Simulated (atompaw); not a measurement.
Building the PAW (atompaw) potential for silver (Ag) (PBEsol, scalar-relativistic).

| Quantity | Value |
| --- | --- |
| Element | Ag |
| Generator | atompaw 4.2.0.5 |
| Type | PAW |
| Functional | PBEsol |
| Relativity | scalar-relativistic |
| Frozen core | [Ar] 3d10 4s2 |
| Valence charge | 17 |
| Reference configuration | 4p6 4d10 5s1 5p0 |
| Partial waves | 5s (bound): rc 2.45 bohr; 5s channel at 0.4 Ry: rc 2.45 bohr; 4p (bound): rc 1.15 bohr; 5p (bound, empty): rc 2.45 bohr; 4d (bound): rc 2.45 bohr; 4d channel at 0.05 Ry: rc 2.45 bohr |
| Local potential | troulliermartins scheme with l = 3 at -0.5 Ry, radius 1.70 bohr |
| Core correction | smooth core density matched at 2.40 bohr |
| Augmentation charge | besselshape compensation charge, radius 2.05 bohr; PAW radius 2.45 bohr; waves and projectors: custom rrkj gramschmidtortho |

All-electron outer shells of the reference configuration (PBEsol, scalar-relativistic, ld1.x):

```tsv
shell	level (eV)	outermost node (bohr)	outermost maximum (bohr)
3d	-358.49	–	0.27
4s	-94.97	0.44	0.82
4p	-58.51	0.44	0.87
4d	-7.45	0.43	1.04
5s	-4.42	1.11	2.49
5p	-0.67	1.25	3.76
```

Question: Is a potential produced?

Answer: No. atompaw 4.2.0.5 stopped with "atompaw: The overlap operator has at least one negative eigenvalue!": the overlap operator built from these waves and projectors is not positive definite.

The atompaw run behind this lasted 4.8 s of wall time on one thread (processor not recorded).
